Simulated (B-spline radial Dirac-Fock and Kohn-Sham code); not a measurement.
Energy-loss ionisation edge M3 (3p3/2) of Lr

System: the free lawrencium atom in the configuration 1s2 2s2 2p6 3s2 3p6 3d10 4s2 4p6 4d10 4f14 5s2 5p6 5d10 5f14 6s2 6p6 7s2 7p1. Model: the first Born approximation with generalised oscillator strengths from a Dirac-Hartree-Slater potential (longitudinal and transverse terms; continuum final states only, so no white lines or fine structure). Program: a radial finite-basis atomic code. The edge is taken at 5851.1 eV (orbital energy of the model).

Generalised oscillator strength df/dE of the whole subshell in 10⁻³ per eV, against momentum transfer:

| q (1/a₀) | 10 eV above | 50 eV above | 80 eV above | 150 eV above |
| --- | --- | --- | --- | --- |
| 0.0400 | 0.500 | 0.470 | 0.466 | 0.460 |
| 0.0695 | 0.500 | 0.470 | 0.466 | 0.460 |
| 0.121 | 0.500 | 0.470 | 0.466 | 0.460 |
| 0.210 | 0.500 | 0.470 | 0.466 | 0.460 |
| 0.365 | 0.500 | 0.470 | 0.466 | 0.460 |
| 0.634 | 0.500 | 0.471 | 0.467 | 0.460 |
| 1.10 | 0.499 | 0.472 | 0.468 | 0.461 |
| 1.91 | 0.497 | 0.474 | 0.470 | 0.463 |
| 3.33 | 0.489 | 0.481 | 0.478 | 0.470 |
| 5.78 | 0.466 | 0.498 | 0.496 | 0.489 |
| 10.0 | 0.392 | 0.503 | 0.506 | 0.508 |
| 17.5 | 0.216 | 0.337 | 0.344 | 0.355 |
| 30.3 | 0.0364 | 0.0584 | 0.0600 | 0.0624 |

As q goes to zero the values tend to the optical oscillator strength. At 150 eV above the edge the largest value on this grid is at q = 10.0 per a₀; a free electron at rest would take up the loss of 6001 eV at q = 21.0 per a₀, where the Bethe ridge forms once the loss is well above the edge energy.

Values without a named source are computed, but for edge energies of neutral atoms, which are taken from tables.
